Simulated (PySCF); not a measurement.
**Substituent chemical shifts**

Parent skeleton `[CH3:1][SiH2:2][CH:3]=[C:4]([Cl:5])[CH:6]=[O:7]`; one hydrogen on atom 6 is replaced by X. Hydrogens on one atom are averaged.

- NMR shieldings at PBE0/pcSseg-1/GIAO
- GFN2-xTB structure
- program: PySCF 2.14
- non-relativistic Hamiltonian, one averaged value for each set of equivalent atoms, gas phase, single conformer

δ = σ(ref) − σ, references computed at the same level: ¹³C, ²⁹Si, ¹H against TMS; HCl for ³⁵Cl; H2O for ¹⁷O.

Parent (X = H): C1 -7.8, Si2 -53.4, C3 159.5, C4 148.4, Cl5 258.0, C6 196.4, O7 667.9, H(C1) 0.31, H(Si2) 4.58 ppm. Effects are Δδ = δ(X) − δ(H), positive for deshielding.

Question: Give Δδ (ppm) for X = CH3, C2H5, cPr, nPr, OC2H5, CH2SiH3, OCHO, ethynyl, allyl.

Answer: 
| X | SMILES | C1 | Si2 | C3 | C4 | Cl5 | C6 | O7 | H(C1) | H(Si2) |
| --- | --- | --- | --- | --- | --- | --- | --- | --- | --- | --- |
| CH3 | C[SiH2]/C=C(/Cl)C(C)=O | +0.7 | -5.0 | +1.1 | +0.0 | -4.2 | +6.1 | -40.1 | -0.08 | -0.07 |
| C2H5 | CCC(=O)/C(Cl)=C/[SiH2]C | +0.3 | -1.7 | -14.4 | +8.0 | -23.0 | +3.0 | -40.7 | +0.02 | -0.01 |
| cPr | C[SiH2]/C=C(\Cl)C(=O)C1CC1 | -0.7 | -1.1 | -15.4 | +7.4 | -27.8 | +3.3 | -95.1 | +0.06 | -0.04 |
| nPr | CCCC(=O)/C(Cl)=C\[SiH2]C | +7.8 | -4.6 | +5.2 | -1.2 | -6.3 | +9.9 | -43.8 | -0.25 | +0.17 |
| OC2H5 | CCOC(=O)/C(Cl)=C/[SiH2]C | +0.4 | -1.7 | -12.3 | +2.1 | -12.9 | -29.1 | -264.4 | -0.01 | +0.00 |
| CH2SiH3 | C[SiH2]/C=C(/Cl)C(=O)C[SiH3] | +1.4 | -7.2 | +0.8 | -1.4 | +2.2 | +6.5 | -76.8 | -0.05 | -0.07 |
| OCHO | C[SiH2]/C=C(\Cl)C(=O)OC=O | -0.6 | -0.2 | -4.4 | -1.1 | -20.2 | -35.5 | -203.4 | +0.08 | -0.03 |
| ethynyl | C#CC(=O)/C(Cl)=C/[SiH2]C | -0.5 | -0.9 | -14.4 | +8.0 | -6.7 | -22.0 | -16.3 | +0.05 | -0.04 |
| allyl | C=CCC(=O)/C(Cl)=C\[SiH2]C | +7.6 | -3.4 | +6.3 | -1.1 | -5.7 | +4.4 | -64.0 | -0.26 | +0.12 |

Question: Which position responds most, and to which substituents?

Answer: O7: from -264.4 ppm with OC2H5 to -16.3 ppm with ethynyl.

Unscaled 17O shifts of doubly bonded oxygen tend to come out too high, by tens of ppm or more. Experimental scales use liquid or dissolved standards, which lie at an offset from isolated H2O (liquid H2O: subtract about 36 ppm).

Run times: 10 timed runs behind this (PBE0/pcSseg-1 NMR shielding; inputs of 14 to 23 atoms) took 36 s to 2.1 min of wall time each (median 81 s), on one thread of Arm Neoverse N1 or Arm Neoverse V2. The hosts were shared with other jobs.
